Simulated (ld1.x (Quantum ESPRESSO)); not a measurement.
Pseudopotential generation for americium (Am): RRKJ, LDA (PZ), scalar-relativistic.

* Element: americium (Am)
* Generator: ld1.x (Quantum ESPRESSO) 7.5
* Type: norm-conserving RRKJ (Kleinman–Bylander form)
* Functional: LDA (PZ)
* Relativity: scalar-relativistic
* Frozen core: [Xe] 4f14 5d10 5f6
* Valence charge: 11
* Reference configuration: 6s2 6p6 6d1 7s0.5 7p0 (charge +1.5)
* Partial waves: 6s (bound): rc 1.25 bohr; 6p (bound): rc 2.20 bohr; 6d (bound): rc 2.10 bohr; 6f channel at 0.45 Ry: rc 2.30 bohr
* Local potential: all-electron potential smoothed inside 2.00 bohr (lloc = -1)
* Core correction: Bessel-smoothed model core inside 1.15 bohr
* rho0: 0.01

Occupied shells without a wave of their own: 7s. They enter only through the test configuration that unscreens the potential, and ld1.x also counts them in the model core charge.

All-electron outer shells of the reference configuration (LDA (PZ), scalar-relativistic, ld1.x):

```json
{"shell": "6s", "level (eV)": "-64.29", "outermost node (bohr)": "0.73", "outermost maximum (bohr)": "1.26"}
{"shell": "6p", "level (eV)": "-35.47", "outermost node (bohr)": "0.83", "outermost maximum (bohr)": "1.50"}
{"shell": "5f", "level (eV)": "-16.11", "outermost node (bohr)": "0.41", "outermost maximum (bohr)": "0.95"}
{"shell": "7s", "level (eV)": "-12.95", "outermost node (bohr)": "1.63", "outermost maximum (bohr)": "3.07"}
{"shell": "6d", "level (eV)": "-11.36", "outermost node (bohr)": "1.00", "outermost maximum (bohr)": "2.19"}
{"shell": "7p", "level (eV)": "-8.02", "outermost node (bohr)": "2.05", "outermost maximum (bohr)": "4.04"}
```

(1) Estimate the cutoffs (Ry, on a coarse ladder) from which the occupation-weighted sum of valence levels, in a spherical-Bessel basis at the reference potential, stays within 10 and 1 mRy of its value at 400 Ry.

(2) What does a ghost test show?

(3) Tests: 6s2 6p6 6d1 7s2 7p0; 6s2 6p6 6d1 7s1 7p0; 6s2 6p6 6d1 7s0 7p0; 6s2 6p6 6d1.5 7s1.5 7p0; 6s2 6p6 6d2 7s1 7p0; 6s2 6p5 6d1 7s2 7p0; 6s2 6p6 6d0 7s2 7p0. Which has the largest error in its energy relative to the reference configuration, and how large is it?

Answers

(1) 70 Ry and 90 Ry.

(2) Ghost state, extra bound levels that the all-electron valence spectrum of the same l lacks: f at -257.9 eV. A true bound ghost makes a file unfit for plane-wave use.

(3) 6s2 6p5 6d1 7s2 7p0, with -458 meV (all-electron minus pseudo) on +17.09 eV.

ld1.x takes every shell without a wave as core, so the model core holds the 7s electrons as well and exchange and correlation see them twice. This cancels in the reference configuration, but the file is broken for other ones, and its errors say nothing about a proper core correction.

Cost: the calculation behind this took 2.7 s of wall time on one thread (processor not recorded).
